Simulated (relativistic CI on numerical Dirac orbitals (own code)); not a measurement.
No⁸⁵⁺: q coefficients and field-shift factors

These numbers are calculated, not measured: Dirac-Coulomb-Breit CI, orbitals from a KLI potential per configuration, derivatives by finite differences, unscaled Slater integrals, QED left out (own radial code, finite nucleus).

Configurations in the expansion (outside the closed core [Ne]): 3s2 3p5, 3s2 3p4 3d, 3s 3p6, 3s 3p5 3d, 3s 3p4 3d2, 3p6 3d, 3p5 3d2, 3p4 3d3. Double excitations out of closed p, d and f shells are left out; levels of such configurations are missing from the list, as are those of other unlisted configurations, and high levels can miss mixing partners.

With x = (α/α₀)² − 1 an excitation energy changes as ω = ω₀ + qx; K = 2q/ω₀ is the relative enhancement. Terms are leading LS components, so labels can repeat. The field-shift factor is F = δν/δ⟨r²⟩ for the transition from the lowest level.

Lowest level 3s2 3p5 2P°_3/2.

```tsv
Level	ω₀ (cm⁻¹)	q (cm⁻¹)	K	F (GHz/fm²)
3s2 3p4 3d 2D_3/2	2896121	351700	0.243	237
3s2 3p4 3d 4D_5/2	2981072	348600	0.234	246
3s2 3p4 3d 4P_1/2	2992201	359600	0.24	206
3s2 3p4 3d 2F_7/2	2994113	320700	0.214	252
3s2 3p4 3d 2D_3/2	3265814	364200	0.223	268
3s2 3p4 3d 2F_7/2	5704563	3.263e+06	1.14	628
3s2 3p4 3d 4F_9/2	5723015	3.249e+06	1.14	651
3s2 3p4 3d 2P_1/2	5847509	3.304e+06	1.13	500
3s2 3p4 3d 2D_5/2	6093400	3.297e+06	1.08	642
3s2 3p4 3d 2P_3/2	6184584	3.308e+06	1.07	646
3s2 3p4 3d 2D_5/2	6239289	3.31e+06	1.06	608
3s2 3p5 2P°_1/2	14116756	2.195e+07	3.11	-20500
3s 3p6 2S_1/2	16736237	2.258e+07	2.7	-69200
3s2 3p4 3d 4D_1/2	16907501	2.244e+07	2.65	-44800
3s2 3p4 3d 4F_3/2	16987012	2.225e+07	2.62	-20100
3s2 3p4 3d 4F_5/2	17060349	2.223e+07	2.61	-20000
3s2 3p4 3d 2G_7/2	17064897	2.219e+07	2.6	-20000
3s2 3p4 3d 2D_5/2	17484267	2.234e+07	2.56	-20300
3s2 3p4 3d 2P_3/2	17536452	2.236e+07	2.55	-20300
3s2 3p4 3d 2P_1/2	17728144	2.264e+07	2.55	-53200
3s2 3p4 3d 4D_7/2	19720254	2.52e+07	2.56	-19700
3s 3p5 3d 4P°_1/2	19759652	2.328e+07	2.36	-128000
3s2 3p4 3d 2P_3/2	19834674	2.521e+07	2.54	-19800
```

At this charge energies of transitions that change n are usually good to better than 1 %, and those within a shell (Δn = 0) to a few per cent.
